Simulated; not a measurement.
Reaction (hydrogenolysis of a C–C bond): `CC#CC(F)(F)F` + H₂ → `C#CC` + `FC(F)F`

Gas-phase electronic energies from the program, PBE0-D4/def2-TZVP geometries. CCSD(T)/CBS adds triple-zeta CCSD(T) − MP2 to the extrapolated MP2 energy (def2 sets, frozen cores). This one scheme is used for every species. Functionals use def2-TZVPP. B3LYP here is the variant with VWN-RPA as its local correlation; programs differ in this. HSE06 is defined as in plane-wave codes.

```tsv
level	ΔE (kJ/mol)	difference from CCSD(T)/CBS
BLYP-D4	-48.7	10.6
r2SCAN-D4	-47.7	11.6
B3LYP-D4	-55.1	4.2
r2SCAN0-D4	-54.8	4.5
ωB97M-V	-55.4	3.9
revPBE	-54.5	4.8
r2SCAN	-49.0	10.3
HSE06	-57.5	1.8
BHLYP	-68.5	-9.2
CAM-B3LYP	-61.3	-2.0
LC-ωPBE	-59.7	-0.4
RPA@PBE/def2-TZVPP	-57.6	1.7
MP2/def2-SVP	-45.8	13.5
HF/def2-TZVPP	-82.8	-23.5
MP2/def2-TZVPP	-54.3	5.0
CCSD(T)/def2-TZVPP	-58.5	0.8
CCSD(T)/CBS	-59.3	0
```

(1) What do rigid-rotor, harmonic-oscillator terms from PBE0-D4/def2-TZVP frequencies (298.15 K, 1 bar) make of the CCSD(T)/CBS value? (An estimate is asked.)

Largest T1 diagnostic among the species: 0.012.

Answers

(1) The program gave: ΔZPE = +24.2 kJ/mol, ΔH = -40.9 kJ/mol, ΔS = 25 J/(mol·K), ΔG = -48.4 kJ/mol. Modes under 50 cm⁻¹ make the entropy rough.

From BLYP to BHLYP (50 % exact exchange), in def2-TZVPP and without D4, ΔE moves by −11.0 kJ/mol. In def2-TZVPP, CCSD(T) changes the Hartree–Fock value by +24.3 kJ/mol (the triples alone add +5.7 kJ/mol) and MP2 changes it by +28.5 kJ/mol. At CCSD(T), def2-SVP lies +9.3 kJ/mol from the extrapolated value and def2-TZVPP +0.8 kJ/mol.

CCSD(T)/CBS has its own doubt, a few kJ/mol and more with outer-core shells, so smaller differences from it don't rank the levels.

Wall times of runs on species here (2 to 10 atoms): CCSD(T)/def2-SVP single point (4 runs), 0.1 to 11 s each; B3LYP-D4/def2-TZVPP single point (4 runs), 0.1 to 4.4 s each; B97M-V/def2-TZVPP single point (4 runs), 0.15 to 9 s each; PBE0-D4/def2-TZVP vibrational analysis (4 runs), 0.15 s to 2.6 min each. They ran on 2 to 4 threads of Arm Neoverse V1 or Arm Neoverse V2 (where recorded). Some hosts were shared with other jobs. The program was a development build.
